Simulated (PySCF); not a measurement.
C₇H₆S.
SMILES with atom numbers: `[S:1]=[CH:2][c:3]1[cH:4][cH:5][cH:6][cH:7][cH:8]1` (hydrogens: H9 on C2; H10 on C4; H11 on C5; H12 on C6; H13 on C7; H14 on C8)

Computed with PySCF 2.14.0, PBE0-D3(BJ)/def2-SVP geometry optimisation, gas phase.

(1) Give the optimised bond lengths and angles.

Results:

(1) 
| bond | length (pm) |
| --- | --- |
| S1=C2 | 162.5 |
| C2–C3 | 145.9 |
| C3–C4, C3–C8 | 140.6 |
| C4–C5, C7–C8 | 138.9 |
| C5–C6, C6–C7 | 139.7 |
| C2–H9 | 110.3 |
| C4–H10, C8–H14 | 109.3 |
| C5–H11, C7–H13 | 109.2 |
| C6–H12 | 109.3 |

Bonds in one row agree within 1 pm and their mean is given. A selection of angles:
| angle | degrees |
| --- | --- |
| S1–C2–C3 | 127.5 |
| S1–C2–H9 | 119.0 |
| C3–C2–H9 | 113.5 |
| C2–C3–C4 | 119.1 |
| C2–C3–C8 | 122.0 |
| C4–C3–C8 | 119.0 |
| C3–C4–C5 | 120.6 |
| C3–C4–H10 | 119.2 |
| C5–C4–H10 | 120.2 |
| C4–C5–C6 | 119.8 |
| C4–C5–H11 | 120.1 |
| C6–C5–H11 | 120.1 |
| C5–C6–C7 | 120.2 |
| C5–C6–H12 | 119.9 |
| C7–C8–H14 | 121.6 |
| C3–C8–C7 | 120.4 |
| C3–C8–H14 | 118.0 |

Torsions: S1–C2–C3–C4 180° (antiperiplanar).

Of the pairs four or more bonds apart, S1···H14 is among the closest relative to their van der Waals radii: 2.78 Å, 93 % of the sum of Bondi's values. The 7 C–C bonds span 1.387 Å (C7–C8, aromatic) to 1.459 Å (C2–C3, drawn single), a spread of 0.072 Å. The 8 heavy atoms lie in one plane (0.000 Å rms). The 6-membered ring C3–C4–C5–C6–C7–C8 has internal angles of 119.0° to 120.6° (sum 720°, against 720° for a flat polygon); it is planar, 0.00 Å rms from its mean plane, widest ring torsion 0°.

Point group: Cs (tolerance 0.08 Å). No PBE0-D3(BJ)/def2-SVP frequencies stand behind this structure, so it isn't proved a minimum. One conformer, not necessarily the lowest.

Cost: the PBE0-D3(BJ)/def2-SVP geometry optimisation behind this (14 atoms in its input) took 86 s of wall time on one thread of Arm Neoverse N1, with a peak memory of 0.72 GiB. The host was shared, so the time is rough.
